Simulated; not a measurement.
Consider the formal exchange of groups at a B–Si bond: `B[SiH2][SiH2][SiH3]` + `N=C[SiH3]` → `B[SiH2]C=N` + trisilane.

Gas-phase electronic energies from the program, PBE0-D4/def2-TZVP geometries. CCSD(T)/CBS adds triple-zeta CCSD(T) − MP2 to the extrapolated MP2 energy (def2 sets, frozen cores). Functionals use def2-TZVPP. One conformer a species, not always the lowest.

```json
{"species": "`B[SiH2][SiH2][SiH3]`", "r2SCAN0 energy (Eh)": "-898.60952"}
{"species": "`N=C[SiH3]`", "r2SCAN0 energy (Eh)": "-385.26138"}
{"species": "`B[SiH2]C=N`", "r2SCAN0 energy (Eh)": "-410.66632"}
{"species": "`[SiH3][SiH2][SiH3]`", "r2SCAN0 energy (Eh)": "-873.20260"}
```

**Question.** Work out ΔE.

**Answer.** ΔE = (-410.66632) + (-873.20260) − (-898.60952) − (-385.26138) = 0.00198 Eh = +5.2 kJ/mol. CCSD(T)/CBS gives +6.6 kJ/mol.

Largest T1 diagnostic among the species: 0.014.

In def2-TZVPP, CCSD(T) changes the Hartree–Fock value by +4.6 kJ/mol (the triples alone add +0.8 kJ/mol) and MP2 changes it by +6.2 kJ/mol. At CCSD(T), def2-SVP lies +3.3 kJ/mol from the extrapolated value and def2-TZVPP −0.3 kJ/mol.

Wall-clock times of runs on species here (8 to 13 atoms): CCSD(T)/def2-SVP single point (4 runs), 0.9 to 3.6 s each; PBE0-D4/def2-TZVP vibrational analysis (4 runs), 52 s to 2.8 min each. They ran on 2 to 4 threads of Arm Neoverse V2 or Intel Xeon 6975P-C (where recorded). Some hosts were shared, so the times are rough. The program was a development build.
